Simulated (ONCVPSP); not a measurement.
# Plane-wave convergence, ONCV potential for As

* Element: arsenic (As)
* Generator: ONCVPSP 4.0.1
* Type: optimised norm-conserving Vanderbilt (ONCV)
* Functional: LDA (Perdew-Wang 92)
* Relativity: scalar-relativistic
* Frozen core: [Ar]
* Valence charge: 15
* Reference configuration: 3d10 4s2 4p2.75 (charge +0.25)
* Partial waves: 4s: rc 1.70 bohr, ncon 5, nbas 7, qcut 4.6 1/bohr, 1 projector; 4p: rc 1.90 bohr, ncon 4, nbas 8, qcut 4.9 1/bohr, 3 projectors, debl 0.9 Ha; 3d: rc 0.75 bohr, ncon 4, nbas 9, qcut 17.4 1/bohr, 2 projectors, debl 2.3 Ha
* Local potential: polynomial inside 0.70 bohr (lpopt 1, dvloc0 4 Ha)
* Core correction: Teter function, fcfact 1.75, rcfact 1.05

For each optimised wave give the share of its norm inside rc, the residual kinetic energy above qcut (Ha) and the cutoffs (Ha) for errors of 10, 1, 0.1 and 0.01 mHa per electron.

| wave | norm inside rc | residual KE | 10 mHa | 1 mHa | 0.1 mHa | 0.01 mHa |
| --- | --- | --- | --- | --- | --- | --- |
| 4s | 0.426 | 8.3e-04 | 7.4 | 10.4 | 19.7 | 27.7 |
| 4p | 0.320 | 7.9e-05 | 2.6 | 8.4 | 11.8 | 44.8 |
| p projector 2 | 0.198 | 1.5e-04 | 3.1 | 9.2 | 12.8 | 52.6 |
| p projector 3 | 0.115 | 4.5e-04 | 4.3 | 10.2 | 29.5 | 76.4 |
| 3d | 0.667 | 4.1e-04 | 123.1 | 142.4 | 365.6 | 567.6 |
| d projector 2 | 0.051 | 7.7e-05 | 104.6 | 129.5 | 149.0 | 258.6 |

The occupied waves need 142 Ha and 366 Ha for 1 and 0.1 mHa. Note: ghosts flagged at negative energy: s at -189.6 eV; GHOST(+) flagged for p at 111.8 eV. A true bound ghost makes a file unfit for plane-wave use. 1 of 4 tests not solved or not reliable.

The ONCVPSP run behind this took 4.8 s on one thread (processor not recorded).
